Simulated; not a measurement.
Consider the silylene formation by 1,1-elimination: `C[SiH](Cl)[SnH3]` → `[CH3][SnH3]` + `[SiH]Cl`.

Gas-phase electronic energies from the program, PBE0-D4/def2-TZVP geometries. CBS: MP2 limit from def2 TZ/QZ plus the TZ coupled-cluster correction, frozen cores. This one scheme is used for every species. DFT in def2-TZVPP. HSE06 is defined as in plane-wave codes. def2 core potentials past Kr. For Sn outer-core shells are correlated without core-valence functions, which leaves a few kJ/mol of doubt a bond.

`C[SiH](Cl)[SnH3]`:

Cartesian coordinates in Å:
```
C -0.431 1.528 -0.904
Si 0.565 -0.032 -0.685
Cl 0.174 -1.301 -2.275
Sn -0.004 -1.288 1.479
H -0.212 2.228 -0.092
H -0.182 2.009 -1.853
H -1.501 1.312 -0.894
H 2.019 0.274 -0.741
H 0.324 -0.315 2.847
H -1.662 -1.694 1.507
H 0.910 -2.722 1.611
```

`[CH3][SnH3]`:

Z-matrix (Å, degrees):
```
C
Sn 1 2.140
H 1 1.090 2 110.0
H 1 1.090 2 110.0 3 -120.0
H 1 1.090 2 110.0 3 120.0
H 2 1.709 1 110.1 3 -59.7
H 2 1.709 1 110.1 3 -179.7
H 2 1.709 1 110.1 3 60.3
```

`[SiH]Cl`:

Z-matrix (Å, degrees):
```
Si
Cl 1 2.077
H 1 1.529 2 94.7
```

```
             level  ΔE (kJ/mol)  difference from CCSD(T)/CBS
          HSE06-D4        258.4                         16.1
      CAM-B3LYP-D4        242.6                          0.3
            revPBE        219.9                        -22.4
              BLYP        201.6                        -40.7
             BHLYP        233.4                         -8.9
         CAM-B3LYP        232.1                        -10.2
     HF/def2-TZVPP        221.5                        -20.8
CCSD(T)/def2-TZVPP        232.6                         -9.7
    MP2/def2-QZVPP        256.1                         13.8
    CCSD/CBS(def2)        239.8                         -2.5
       CCSD(T)/CBS        242.3                            0
```

Largest T1 diagnostic among the species: 0.013.

In def2-TZVPP, CCSD(T) changes the Hartree–Fock value by +11.1 kJ/mol (the triples alone add +2.5 kJ/mol) and MP2 changes it by +29.1 kJ/mol. From BLYP to BHLYP (50 % exact exchange), in def2-TZVPP and without D4, ΔE moves by +31.8 kJ/mol.

CCSD(T)/CBS has its own doubt, a few kJ/mol and more with outer-core shells, so smaller differences from it don't rank the levels.

Wall times of runs on species here (3 to 11 atoms): PBE0-D4/def2-TZVPP single point (3 runs), 0.91 to 4.2 s each on 2 to 4 threads; B3LYP-D4/def2-TZVPP single point (3 runs), 1.2 to 6.5 s each on 2 to 4 threads; PBE0-D4/def2-TZVP relaxation (3 runs), 4.8 to 37 s each on 2 to 4 threads; CCSD(T)/def2-TZVPP single point (3 runs), 2.2 s to 3.8 min each on 2 to 4 threads; CCSD(T)/def2-QZVPP single point, 16 s on 2 threads; PBE0-D4/def2-TZVP vibrational analysis (3 runs), 11 s to 3.2 min each on 2 to 4 threads. The processor was Arm Neoverse V1 (where recorded). Some hosts were shared, and the program was a development build.
